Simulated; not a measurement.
Species: Th4+. Configuration: [Hg] 6p4 7s2 (not the ground configuration). Method: scalar-relativistic Kohn-Sham, HCTH/407, spin-polarised, spherical densities, finite nucleus; open shells are filled with parallel spins first (spin-orbit coupling, left out, can overturn this in heavy ions); Fermi nuclear charge, rms radius 5.7848 fm; computed with a radial shooting solver on a logarithmic mesh with Libxc functionals.

Local quantities along the radius. ELF = 1/(1 + alpha^2) is the electron localisation function; alpha = (tau - tau_W)/tau_unif compares the Pauli kinetic energy density with that of the uniform gas (summed over spins); r v_xc is r times the local exchange-correlation potential of spin up (hartree bohr); s = |grad rho|/(2 (3 pi^2)^(1/3) rho^(4/3)) is the reduced gradient; 4 pi r^2 rho is in e/bohr. tau is taken from the large components.

r (bohr)     ELF    alpha    r v_xc       s  4 pi r^2 rho
0.0005596  1.000  0.01788  -0.09221   1.271         8.798
0.0007645  1.000  0.01945  -0.09891   1.066         13.63
0.001036   1.000  0.02170   -0.1190  0.9132         20.57
0.001415   0.999  0.02519   -0.1513  0.7971         30.78
0.001918   0.999  0.03049   -0.1923  0.7178         44.45
0.002621   0.998  0.03938   -0.2429  0.6664         62.60
0.00358    0.997  0.05504   -0.3012  0.6424         84.09
0.004852   0.993  0.08404   -0.3630  0.6443         105.5
0.006629   0.979   0.1468   -0.4265  0.6715         122.8
0.008984   0.923   0.2890   -0.4792  0.7159         129.1
0.01227    0.711   0.6369   -0.5103  0.7426         123.1
0.01677    0.398    1.230   -0.5294  0.6401         114.1
0.02272    0.360    1.332   -0.6252  0.3923         121.2
0.03104    0.603   0.8109   -0.7635  0.2810         151.7
0.04207    0.744   0.5872   -0.8948  0.3650         175.4
0.05748    0.575   0.8593   -0.9576  0.4734         159.1
0.07853    0.351    1.360    -1.008  0.3258         139.0
0.1064     0.596   0.8228    -1.187  0.2131         161.8
0.1454     0.674   0.6959    -1.314  0.3969         154.3
0.197      0.317    1.468    -1.242  0.3858         105.1
0.2692     0.572   0.8650    -1.458  0.1607         114.8
0.3678     0.691   0.6686    -1.587  0.4004         102.8
0.4984     0.348    1.369    -1.348  0.5356         51.63
0.6809     0.544   0.9152    -1.391  0.3325         36.40
0.9228     0.595   0.8245    -1.347  0.5474         24.54
1.261      0.398    1.231    -1.174  0.6603         11.62
1.722      0.487    1.026    -1.141  0.8182         5.646
2.334      0.216    1.907   -0.8996  0.9850         2.359
3.189      0.557   0.8917   -0.7575   1.200         1.127
4.322      0.940   0.2537   -0.6482   2.890        0.2876
5.904      0.984   0.1268   -0.2409   11.76       0.01652
8.066      0.967   0.1846   0.02493   82.54     0.0001170

On this mesh the ELF has minima near r = 0.020, 0.079, 0.20, 0.50, 1.3, 2.3 bohr, which separate the shells, and maxima near 0.042 (0.74), 0.12 (0.70), 0.31 (0.71), 0.79 (0.65), 1.7 (0.49), 5.9 (0.98).

Self-consistent cycle (total energy in hartree, residual of the potential): 1: -26415.05542, 2e+01; 2: -26437.54442, 1e+01; 3: -26443.27242, 1e+00; 4: -26442.94763, 6e-01; 5: -26442.97082, 6e-02; 6: -26442.97751, 6e-04; 7: -26442.97762, 3e-04; 8: -26442.97762, 4e-04; 9: -26442.97762, 1e-04; 10: -26442.97762, 4e-05; 11: -26442.97762, 2e-05; 12: -26442.97762, 3e-07; 13: -26442.97762, 9e-08; 14: -26442.97762, 6e-08; 15: -26442.97762, 1e-08.

Cost: the run behind this took 0.44 s (wall time) on one thread (processor not recorded).
